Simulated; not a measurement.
All-electron atom: Ag2+ in [Kr] 4d8.75 5p0.25 (fractional occupations, a model configuration). Calculated with a radial shooting solver on a logarithmic mesh with Libxc functionals: scalar-relativistic Kohn-Sham, PBE, spin-unpolarised, spherical densities, point nucleus.

Unscreened Slater integrals over Kohn-Sham orbitals (eV).

\begin{tabular}{lr}
integral & value \\ \hline
F0(5p,5p) & 8.0159 \\
F2(5p,5p) & 4.3385 \\
F0(5p,4d) & 9.9726 \\
F2(5p,4d) & 2.8435 \\
G1(5p,4d) & 1.1684 \\
G3(5p,4d) & 0.97807 \\
F0(5p,4p) & 10.231 \\
F2(5p,4p) & 2.1477 \\
G0(5p,4p) & 0.41982 \\
G2(5p,4p) & 0.53238 \\
F0(5p,4s) & 10.302 \\
G1(5p,4s) & 0.57732 \\
F0(4d,4d) & 19.055 \\
F2(4d,4d) & 9.4744 \\
F4(4d,4d) & 6.1866 \\
F0(4d,4p) & 21.355 \\
F2(4d,4p) & 10.515 \\
G1(4d,4p) & 13.231 \\
G3(4d,4p) & 8.0835 \\
F0(4d,4s) & 22.028 \\
G2(4d,4s) & 9.7321 \\
F0(4p,4p) & 24.657 \\
F2(4p,4p) & 12.928 \\
F0(4p,4s) & 25.701 \\
G1(4p,4s) & 17.442 \\
F0(4s,4s) & 26.906 \\
\end{tabular}

Derived for the open shells (J is the average intra-shell exchange parameter used in DFT+U). 4d: Racah B = F2/49 - 5 F4/441 = 0.1232 eV, C = 35 F4/441 = 0.4910 eV, C/B = 3.98, F4/F2 = 0.653, J = (F2 + F4)/14 = 1.119 eV. 5p: J = F2/5 = 0.8677 eV.

Timing: the calculation behind this took 0.16 s of wall time on one thread (processor not recorded).
